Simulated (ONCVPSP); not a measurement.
## An odd input for ONCVPSP 4.0.1 (Np)

Command:

```bash
oncvpsp.x < Np.dat > Np.out
```

Input:

```
# ATOM AND REFERENCE CONFIGURATION
# atsym  z   nc   nv     iexc    psfile
  Np 93.00   13    5  -116133      upf
#
#   n    l    f
    1    0    2.00
    2    0    2.00
    2    1    6.00
    3    0    2.00
    3    1    6.00
    3    2   10.00
    4    0    2.00
    4    1    6.00
    4    2   10.00
    4    3   14.00
    5    0    2.00
    5    1    6.00
    5    2   10.00
    5    3    4.00
    6    0    2.00
    6    1    6.00
    6    2    1.00
    7    0    2.00
#
# PSEUDOPOTENTIAL AND OPTIMIZATION
# lmax
    3
#
#   l,   rc,      ep,       ncon, nbas, qcut
    0    2.05    0.00    4    7    5.40
    1    2.05    0.00    4    7    3.40
    2    3.75    0.00    4    9   18.00
    3    1.35    0.00    5   10    9.10
#
# LOCAL POTENTIAL
# lloc, lpopt,  rc(5),   dvloc0
    4    4    0.95    4.00
#
# VANDERBILT-KLEINMAN-BYLANDER PROJECTORs
# l, nproj, debl
    0    2    3.40
    1    2    2.70
    2    2    1.40
    3    2    2.30
#
# MODEL CORE CHARGE
# icmod, fcfact, rcfact
    1    0.65    0.00
#
# LOG DERIVATIVE ANALYSIS
# epsh1, epsh2, depsh
   -3.00    5.00    0.02
#
# OUTPUT GRID
# rlmax, drl
    6.00    0.01
#
# TEST CONFIGURATIONS
# ncnf
    4
# nvcnf
#   n    l    f
    5
    5    3    4.00
    6    0    2.00
    6    1    6.00
    6    2    1.00
    7    0    1.00
#
    5
    5    3    4.00
    6    0    2.00
    6    1    6.00
    6    2    1.00
    7    0    0.00
#
    5
    5    3    4.00
    6    0    2.00
    6    1    6.00
    6    2    0.00
    7    0    0.00
#
    5
    5    3    4.00
    6    0    2.00
    6    1    6.00
    6    2    2.00
    7    0    1.00
#
```

This is an input that runs to its end, with one change: qcut of l = 2 set to 18.00. The unchanged file is no sound one. Note: ghosts flagged at negative energy: s at -176.7 eV; GHOST(+) flagged for p at 24.0 eV, d at 51.4 eV. A true bound ghost makes a file unfit for plane-wave use.

Question: How does the run end?

Answer: The program stops during the generation: "ERROR pspot: first pseudo wave function has node, program will stop".

```
         Ha          eV             Ha
         0.01000     0.27211        7.77
         0.00100     0.02721       20.83
         0.00010     0.00272       39.89
         0.00001     0.00027       45.98

   Wellstate for l =  2  n =  9
     eigenvalue =   1.3160
     asymptotic potential =   1.8160
     half-point radius =  7.4231

Calculating optimized projector #   1

 for l=   2

    Fraction of norm inside rc  0.710714
    Optimizing pswf for qcut=  18.00 a_B^-1,  ecut= 162.09 Ha
    Residual kinetic energy error=  1.02D-13 Ha
 ERROR pspot:  first pseudo wave function has node,          program will stop
 ERROR pspot: try changing psp parameters for this l
```

Of two timed runs behind this (1 unconverged or failed), the shorter lasted 1.8 s of wall time and the longer 9.9 s, on one thread (processor not recorded).
